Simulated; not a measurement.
Fl29+, 85 electrons, occupied as [Xe] 4f14 5d(3/2: 4, 5/2: 5) 5f(5/2: 6, 7/2: 0) 6s2 (not the ground configuration). Method: Dirac Kohn-Sham, PBE, spin-unpolarised, spherical densities, finite nucleus; Fermi nuclear charge, rms radius 6.1 fm (estimated from 0.836 A^(1/3) + 0.57 fm); computed with a radial shooting solver on a logarithmic mesh with Libxc functionals.

Unscreened Slater integrals over Kohn-Sham orbitals (eV). Large and small components are both included. Empty in this configuration: 5f7/2.

F0(5f5/2,5f5/2): 42.316
F2(5f5/2,5f5/2): 21.945
F4(5f5/2,5f5/2): 14.950
F0(5f5/2,6s1/2): 35.313
G3(5f5/2,6s1/2): 7.7443
F0(5f5/2,5d5/2): 43.370
F2(5f5/2,5d5/2): 22.547
F4(5f5/2,5d5/2): 15.410
G1(5f5/2,5d5/2): 27.751
G3(5f5/2,5d5/2): 17.903
G5(5f5/2,5d5/2): 13.102
F0(5f5/2,5d3/2): 44.095
F2(5f5/2,5d3/2): 22.799
G1(5f5/2,5d3/2): 28.293
G3(5f5/2,5d3/2): 18.130
F0(5f5/2,5f7/2): 41.994
F2(5f5/2,5f7/2): 21.790
F4(5f5/2,5f7/2): 14.846
G2(5f5/2,5f7/2): 21.697
G4(5f5/2,5f7/2): 14.791
G6(5f5/2,5f7/2): 11.153
F0(6s1/2,6s1/2): 31.721
F0(6s1/2,5d5/2): 35.873
G2(6s1/2,5d5/2): 7.1584
F0(6s1/2,5d3/2): 36.215
G2(6s1/2,5d3/2): 6.2757
F0(6s1/2,5f7/2): 35.155
G3(6s1/2,5f7/2): 8.0341
F0(5d5/2,5d5/2): 44.597
F2(5d5/2,5d5/2): 23.537
F4(5d5/2,5d5/2): 16.274
F0(5d5/2,5d3/2): 45.388
F2(5d5/2,5d3/2): 23.874
G2(5d5/2,5d3/2): 23.683
G4(5d5/2,5d3/2): 16.386
F0(5d5/2,5f7/2): 43.023
F2(5d5/2,5f7/2): 22.358
F4(5d5/2,5f7/2): 15.277
G1(5d5/2,5f7/2): 27.648
G3(5d5/2,5f7/2): 17.801
G5(5d5/2,5f7/2): 13.021
F0(5d3/2,5d3/2): 46.245
F2(5d3/2,5d3/2): 24.342
F0(5d3/2,5f7/2): 43.722
F2(5d3/2,5f7/2): 22.564
G3(5d3/2,5f7/2): 17.859
G5(5d3/2,5f7/2): 13.040
F0(5f7/2,5f7/2): 41.683
F2(5f7/2,5f7/2): 21.655
F4(5f7/2,5f7/2): 14.760
F6(5f7/2,5f7/2): 11.131

Time and hardware: the calculation behind this needed 0.13 s of wall time on one thread (processor not recorded).
